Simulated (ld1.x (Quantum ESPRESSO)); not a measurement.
Building the PAW potential for Np (Z = 93) (LDA (PZ), fully relativistic).

```
Element                 : Np
Generator               : ld1.x (Quantum ESPRESSO) 7.5
Type                    : PAW
Functional              : LDA (PZ)
Relativity              : fully relativistic
Frozen core             : [Xe] 4f14 5d10
Valence charge          : 15
Reference configuration : 5f4 6s2 6p6 6d1 7s1 7p1
Partial waves           : 6s (bound): rcut 1.80, rcutus 1.95 bohr; 7s (bound): rcut 1.80, rcutus 1.95 bohr; 6p (bound): rcut 2.30, rcutus 2.60 bohr; 7p (bound): rcut 2.30, rcutus 2.60 bohr; 6d (bound): rcut 2.20, rcutus 2.95 bohr; 6d channel at 2.45 Ry: rcut 2.20, rcutus 2.95 bohr; 5f (bound): rcut 0.90, rcutus 1.25 bohr; 5f channel at 4.95 Ry: rcut 0.90, rcutus 1.25 bohr
Local potential         : all-electron potential smoothed inside 1.40 bohr (lloc = -2)
Core correction         : Bessel-smoothed model core, default radius (core density twice the valence density)
Augmentation charge     : BESSEL, radius 1.00 bohr
```

Open shells are filled in proportion to 2j + 1 (rel_dist='average').

All-electron outer shells of the reference configuration (LDA (PZ), scalar-relativistic, ld1.x):

```csv
shell,level (eV),outermost node (bohr),outermost maximum (bohr)
5p,-218.75,0.40,0.69
5d,-106.11,0.42,0.78
6s,-51.64,0.76,1.31
6p,-25.57,0.87,1.58
5f,-5.84,0.43,1.02
7s,-5.39,1.70,3.34
6d,-3.55,1.05,2.32
7p,-1.89,2.16,4.73
```

Problem. Does the generator finish with these settings?

Solution. No. ld1.x (Quantum ESPRESSO) 7.5 stopped with "new_paw_hamiltonian: negative rho": the spherical valence density built from the smooth waves and the augmentation charge turned negative at some radius.

Timing: the run behind this lasted 0.3 s of wall time on one thread (processor not recorded).
